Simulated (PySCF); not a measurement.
PySCF was given this input:
```python
from pyscf import gto, scf, mp

mol = gto.M(
    atom='''
C    -0.59796120    0.18407525   -0.20686836
C     0.58609806    0.05773809    0.29562000
H    -1.12454913   -0.60165515   -0.75859186
H     1.19572795   -0.84922486    0.22608202
''',
    basis='cc-pvdz',
    spin=2,
    verbose=5,
)

mf = scf.UHF(mol)
mf.kernel()

pt = mp.MP2(mf, frozen=2)
pt.kernel()
print('E(MP2) = %.10f' % pt.e_tot)
```

Task: What does this run give for the MP2 correlation energy, nuclear repulsion energy, number of basis functions?

Result: 
```
Property                        Value
-------------------------  ----------
MP2 correlation energy     -0.2058 Eh
nuclear repulsion energy   23.7503 Eh
number of basis functions          38
```

These values belong to the state on which the SCF converged, which isn't shown to be the lowest.
